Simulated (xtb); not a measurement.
xtb input:

```bash
xtb mol.xyz --gfn 1 --sp --chrg 1 --uhf 0
```
mol.xyz:
```
2

Pb    -0.00000000    -0.00000000    -0.40746333
Cl     0.00000000     0.00000000     1.96541136
```

What final total energy does it print?

-5.47082 Eh (GFN1-xTB).
